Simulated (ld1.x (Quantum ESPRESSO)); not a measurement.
Plane-wave convergence, ultrasoft potential for Pt

* Element: Pt (Z = 78)
* Generator: ld1.x (Quantum ESPRESSO) 7.5
* Type: ultrasoft
* Functional: PBEsol
* Relativity: scalar-relativistic
* Frozen core: [Xe] 4f14
* Valence charge: 10
* Reference configuration: 5d10 6s0 6p0
* Partial waves: 6s (bound, empty): rcut 2.10, rcutus 2.75 bohr; 6s channel at 0.45 Ry: rcut 2.10, rcutus 2.75 bohr; 6p (bound, empty): rcut 2.70, rcutus 3.00 bohr; 6p channel at 0.3 Ry: rcut 2.70, rcutus 3.00 bohr; 5d (bound): rcut 1.20, rcutus 1.55 bohr; 5d channel at 0.05 Ry: rcut 1.20, rcutus 1.55 bohr; 5f channel at 0.25 Ry: rcut 2.80, rcutus 3.25 bohr; 5f channel at 2.6 Ry: rcut 2.80, rcutus 3.25 bohr
* Local potential: all-electron potential smoothed inside 1.15 bohr (lloc = -2)
* Core correction: a·sin(br)/r model core inside 1.00 bohr
* Augmentation charge: PSQ, radius 1.10 bohr

The pseudo-atom Hamiltonian at the reference potential is diagonalised in spherical Bessel functions j_l(qr) that vanish at 20 bohr, with q² up to the cutoff. All-electron valence levels (Ry): 6s -0.3607, 6p -0.0351, 5d -0.3291.

How do the lowest levels (Ry) of each channel move with the cutoff, and are there ghosts?

| cutoff (Ry) | s #1 | s #2 | p #1 | p #2 | d #1 | f #1 | Σ f·Δε (mRy) |
| --- | --- | --- | --- | --- | --- | --- | --- |
| 8 | -5.1021 | -0.3606 | -0.0349 | 0.0621 | 0.0614 | 0.1143 | 3905.9 |
| 12 | -21.6328 | -0.3607 | -0.0349 | 0.0621 | 0.0233 | 0.1143 | 3524.8 |
| 15 | -28.8865 | -0.3607 | -0.5561 | -0.0349 | -0.0404 | 0.1143 | 2888.3 |
| 21 | -35.6191 | -0.3607 | -2.9165 | -0.0349 | -0.2155 | 0.1143 | 1136.7 |
| 30 | -35.9079 | -0.3607 | -4.5620 | -0.0349 | -0.3057 | 0.1143 | 235.3 |
| 40 | -36.0244 | -0.3607 | -4.9540 | -0.0349 | -0.3279 | 0.1143 | 12.9 |
| 45 | -36.1004 | -0.3607 | -5.0168 | -0.0349 | -0.3287 | 0.1143 | 5.0 |
| 55 | -36.2771 | -0.3607 | -5.0354 | -0.0349 | -0.3288 | 0.1143 | 3.5 |
| 70 | -36.3259 | -0.3607 | -5.0367 | -0.0349 | -0.3291 | 0.1143 | 1.1 |
| 80 | -36.3263 | -0.3607 | -5.0373 | -0.0349 | -0.3291 | 0.1143 | 0.5 |
| 100 | -36.3263 | -0.3607 | -5.0385 | -0.0349 | -0.3291 | 0.1143 | 0.4 |
| 400 | -36.3278 | -0.3607 | -5.0387 | -0.0349 | -0.3292 | 0.1143 | 0.0 |

Result: ghost states, extra bound levels that the all-electron valence spectrum of the same l lacks: s at -494.3 eV, p at -68.6 eV (a true bound ghost makes a file unfit for plane-wave use); 10 mRy is reached at 45 Ry and 1 mRy at 80 Ry.

Test run stopped at test 1 of 7 (negative rho).

Cost: the run behind this took 2.6 s (wall time) on one thread (processor not recorded).
